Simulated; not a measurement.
`C=C1CC1F` + SiH₄ → `C=C1CC1[SiH3]` + H–F  (formal exchange of groups at a C–F bond)

Isolated molecules relaxed with PBE0-D4/def2-TZVP; ΔE leaves out vibrations. CCSD(T)/CBS adds triple-zeta CCSD(T) − MP2 to the extrapolated MP2 energy (def2 sets, frozen cores). This one scheme is used for every species. Functionals use def2-TZVPP.

| level | ΔE (kcal/mol) |
| --- | --- |
| r2SCAN0-D4 | -21.6 |
| BLYP | -15.7 |

Q: What does CCSD(T)/CBS give? (Best estimate.)

A: the program gave: -24.1 kcal/mol. The listed levels differ from it by 2.5, 8.4 kcal/mol.

Largest T1 diagnostic among the species: 0.011.

Leaving LDA and LC-ωPBE aside and taking each functional with its dispersion term where it has one, the values, not all of them listed here, spread over 4.5 kcal/mol, from PBE-QIDH to CAM-B3LYP-D4. LDA lies −0.9 kcal/mol from PBE without D4. From BLYP to BHLYP (50 % exact exchange), in def2-TZVPP and without D4, ΔE moves by −2.4 kcal/mol. In def2-TZVPP, CCSD(T) changes the Hartree–Fock value by −6.0 kcal/mol (the triples alone add −0.6 kcal/mol) and MP2 changes it by −9.8 kcal/mol.

CCSD(T)/CBS has its own doubt, a few kJ/mol and more with outer-core shells, so smaller differences from it don't rank the levels.

Wall-clock times of runs on species here (2 to 13 atoms): PBE0-D4/def2-TZVPP single point (4 runs), 0.15 to 3.8 s each; PBE0-D4/def2-TZVP vibrational analysis (4 runs), 1.2 s to 4.7 min each. They ran on 2 to 4 threads of Intel Xeon Platinum 8259CL or Intel Xeon Platinum 8488C (where recorded). Some hosts were shared with other jobs. The program was a development build.
